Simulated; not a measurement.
**F3GeH3Sn: structure from calculated spectroscopic constants**

These gas-phase data were calculated for one isomer of F3GeH3Sn at PBE-D3(BJ)/def2-SVP (harmonic, unscaled wavenumbers; equilibrium rotational constants with average atomic masses):

| Property | Result |
| --- | --- |
| rotational constants | 3.106, 0.8205, 0.8122 GHz |
| all wavenumbers above 1500 cm⁻¹ | 2055, 1872, 1846 |

Candidates:

(1) `[F][Sn]([F])([F])[GeH3]`, a singlet
(2) `[F][SnH2][GeH]([F])[F]`, a singlet
(3) `[F][Ge]([F])([F])[SnH3]`, a singlet

**Question.** Assign the data to one candidate and say why.

**Answer.** Candidate (2). The band at 1872 cm⁻¹ lies where the Sn–H stretch is expected; (1) has no mode between 1650 and 2000 cm⁻¹. 2 modes lie between 1650 and 2000 cm⁻¹, one for each Sn–H bond, while (3) has 3.

The same quantities for all candidates:

```
     rotational constants (GHz)  wavenumbers above 1500 cm⁻¹  E above the lowest, PBE-D3(BJ)/def2-SVP (kcal/mol)
(1)       2.723, 0.8954, 0.8954             2134, 2134, 2105                                                 8.9
(2)       3.106, 0.8205, 0.8122             2055, 1872, 1846                                                10.7
(3)       3.276, 0.7921, 0.7921             1904, 1904, 1878                                                 0.0
```

Harmonic stretches to hydrogen usually lie a few per cent above observed fundamentals. Each candidate is one conformer. Atoms past krypton carry core potentials. Programs: an electronic-structure code.

Time and hardware: 6 timed runs behind this (inputs of 8 atoms) needed 11 to 87 s of wall time each (median 43 s), on 2 threads of Intel Xeon Platinum 8259CL (Skylake/Cascade Lake). Launch command: `dft run input.yaml --threads 2 --pin off --max-ram 4350MiB --events-out events.jsonl --progress --plain --runs-dir runs`. The hosts were shared with other jobs. The program was a development build.
